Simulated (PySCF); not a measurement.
## Correlation energy of S (sulfur, neutral)

[Ne] 3s1 3p5, high-spin 3P determinant (an excited configuration). All numbers are calculated (PySCF 2.14, the non-relativistic Hamiltonian (point nucleus), in def2-QZVPPD (10s7p5d2f1g, 79 functions)). Frozen: 1s2; 14 electrons correlated.

```tsv
level	correlation energy (mhartree)
CCSD	-399.18
(T)	-30.41
CCSD(T)	-429.59
```

Diagnostics: T1 = 0.021, D1 = 0.0749, largest double amplitude 0.165.

A double-excitation amplitude exceeds 0.15, a sign of near-degeneracy.

Cost of the coupled-cluster step: about 26 core-seconds, for 14 correlated electrons.

Iterations:

```
CC2 = 0
CCSD nocc = (np.int64(8), np.int64(6)), nmo = (78, 78)
frozen orbitals [[0], [0]]
max_cycle = 100
direct = 0
conv_tol = 1e-08
conv_tol_normt = 1e-06
diis_space = 8
diis_start_cycle = 0
Init t2, MP2 energy = -0.351636704899549
Init E_corr(UCCSD) = -0.351636704909744
cycle = 1  E_corr(UCCSD) = -0.36942887616971  dE = -0.0177921713  norm(t1,t2) = 0.116983
cycle = 2  E_corr(UCCSD) = -0.381395224122781  dE = -0.011966348  norm(t1,t2) = 0.0762981
cycle = 3  E_corr(UCCSD) = -0.39862022687854  dE = -0.0172250028  norm(t1,t2) = 0.0533677
cycle = 4  E_corr(UCCSD) = -0.398199350808386  dE = 0.00042087607  norm(t1,t2) = 0.0138177
cycle = 5  E_corr(UCCSD) = -0.398793926928621  dE = -0.00059457612  norm(t1,t2) = 0.00825712
cycle = 6  E_corr(UCCSD) = -0.399310981013092  dE = -0.000517054084  norm(t1,t2) = 0.00314194
cycle = 7  E_corr(UCCSD) = -0.399015178317234  dE = 0.000295802696  norm(t1,t2) = 0.00166999
cycle = 8  E_corr(UCCSD) = -0.399195350666142  dE = -0.000180172349  norm(t1,t2) = 0.00111801
cycle = 9  E_corr(UCCSD) = -0.399185038011937  dE = 1.03126542e-05  norm(t1,t2) = 0.000439086
cycle = 10  E_corr(UCCSD) = -0.399176012753657  dE = 9.02525828e-06  norm(t1,t2) = 0.000172534
cycle = 11  E_corr(UCCSD) = -0.399180793419468  dE = -4.78066581e-06  norm(t1,t2) = 8.08192e-05
cycle = 12  E_corr(UCCSD) = -0.39918244937907  dE = -1.6559596e-06  norm(t1,t2) = 4.19561e-05
cycle = 13  E_corr(UCCSD) = -0.399182471298531  dE = -2.1919461e-08  norm(t1,t2) = 1.73024e-05
cycle = 14  E_corr(UCCSD) = -0.399181977877979  dE = 4.93420552e-07  norm(t1,t2) = 8.37676e-06
cycle = 15  E_corr(UCCSD) = -0.39918203217195  dE = -5.42939713e-08  norm(t1,t2) = 4.77305e-06
cycle = 16  E_corr(UCCSD) = -0.39918216952742  dE = -1.3735547e-07  norm(t1,t2) = 3.17002e-06
cycle = 17  E_corr(UCCSD) = -0.399182150656151  dE = 1.88712687e-08  norm(t1,t2) = 2.03978e-06
cycle = 18  E_corr(UCCSD) = -0.399182080091885  dE = 7.05642663e-08  norm(t1,t2) = 1.11358e-06
cycle = 19  E_corr(UCCSD) = -0.399182016841911  dE = 6.3249974e-08  norm(t1,t2) = 6.60211e-07
cycle = 20  E_corr(UCCSD) = -0.399182032448748  dE = -1.56068374e-08  norm(t1,t2) = 3.27593e-07
cycle = 21  E_corr(UCCSD) = -0.399182050195269  dE = -1.7746521e-08  norm(t1,t2) = 2.0259e-07
cycle = 22  E_corr(UCCSD) = -0.399182052504046  dE = -2.30877656e-09  norm(t1,t2) = 1.19168e-07
UCCSD converged
E(UCCSD) = -397.4908391750152  E_corr = -0.3991820525040459
UCCSD(T) correction = -0.0304096104622003
```

This basis was not built for core-valence correlation, so the inner-shell part is incomplete.
